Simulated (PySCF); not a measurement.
Choosing a molecule for a target property.

Species are written as SMILES; each is one conformer at its optimised geometry, gas phase, non-relativistic unless stated. Electronic properties by PySCF.

Dipoles, sizes and rotational constants follow the conformer. The torsions of the flexible species, by atom-mapped SMILES:
- `[CH:1]#[C:2][C:3]#[C:4][Si@H:5]([SiH2:6][NH2:7])[N:8]([CH3:9])[CH3:10]`: C4–Si5–Si6–N7 51°, C4–Si5–N8–C9 161°, H–N7–Si6–Si5 174°, H–N7–Si6–Si5 -47°
- `[CH2:1]=[CH:2][Si@@H:3]1[N:4]([CH3:5])[CH2:6][Si@@H:7]1[NH2:8]`: C1–C2–Si3–N4 -153°, H–N8–Si7–C6 -58°, H–N8–Si7–C6 81°
- `[CH3:1][C:2]#[C:3][SiH2:4][NH:5][CH2:6][CH2:7][SiH2:8][C:9]#[N:10]`: C3–Si4–N5–C6 174°, Si4–N5–C6–C7 -149°, N5–C6–C7–Si8 49°, C6–C7–Si8–C9 171°
- `[CH3:1][N:2]([CH3:3])[Si@@:4]([CH3:5])([SiH3:6])[C:7]#[N:8]`: C1–N2–Si4–C5 -169°
- `[CH3:1][SiH2:2][NH:3][SiH2:4][CH2:5][CH2:6][C:7]#[N:8]`: C1–Si2–N3–Si4 12°, Si2–N3–Si4–C5 175°, N3–Si4–C5–C6 178°, Si4–C5–C6–C7 179°
- `[CH3:1][CH2:2][Si@@H:3]([Cl:4])[S:5][CH2:6][S:7][SiH3:8]`: C1–C2–Si3–Cl4 -174°, C2–Si3–S5–C6 -70°, Si3–S5–C6–S7 -169°, S5–C6–S7–Si8 61°
- `[CH3:1][SiH2:2][NH:3][CH2:4][CH2:5][SiH2:6][C:7]#[N:8]`: C1–Si2–N3–C4 -170°, Si2–N3–C4–C5 -38°, N3–C4–C5–Si6 -177°, C4–C5–Si6–C7 179°

Question: Wanted: HOMO–LUMO gap between 5.2 eV and 6 eV (PBE0/pcSseg-1) and smallest rotational constant above 0.36 GHz (GFN2-xTB), at GFN2-xTB geometries. Which candidate meets both?
A. `C#CC#C[Si@H]([SiH2]N)N(C)C`
B. `C[Si@](N(C)C)([SiH3])C#N`
C. `C=C[Si@@H]1N(C)C[Si@@H]1N`
D. `CC#C[SiH2]NCC[SiH2]C#N`

Answer: C. Computed values:
| species | HOMO–LUMO gap | smallest rotational constant |
| --- | --- | --- |
| C#CC#C[Si@H]([SiH2]N)N(C)C | 4.99 eV | 0.401 GHz |
| C=C[Si@@H]1N(C)C[Si@@H]1N | 5.37 eV | 0.769 GHz |
| C[Si@](N(C)C)([SiH3])C#N | 6.22 eV | 0.936 GHz |
| CC#C[SiH2]NCC[SiH2]C#N | 7.10 eV | 0.309 GHz |

Question: Wanted: HOMO energy below -7 eV (PBE0/pcSseg-1) and dipole moment above 3 D (PBE0/pcSseg-1), at GFN2-xTB geometries. Which candidate meets both?
A. `C#CC#C[Si@H]([SiH2]N)N(C)C`
B. `C=C[Si@@H]1N(C)C[Si@@H]1N`
C. `C[SiH2]NCC[SiH2]C#N`
D. `C[SiH2]N[SiH2]CCC#N`
E. `CC[Si@@H](Cl)SCS[SiH3]`

Answer: D. Computed values:
```csv
species,HOMO energy,dipole moment
C[SiH2]N[SiH2]CCC#N,-7.47 eV,3.94 D
CC[Si@@H](Cl)SCS[SiH3],-7.03 eV,1.74 D
C[SiH2]NCC[SiH2]C#N,-6.90 eV,4.95 D
C#CC#C[Si@H]([SiH2]N)N(C)C,-6.37 eV,0.80 D
C=C[Si@@H]1N(C)C[Si@@H]1N,-6.05 eV,1.46 D
```

Run times: 7 timed runs behind this (PBE0/pcSseg-1 NMR shielding; inputs of 19 to 22 atoms) needed 40 s to 2.1 min of wall time each (median 74 s), on one thread of various Arm Neoverse and Intel Xeon processors. The hosts were shared with other jobs.
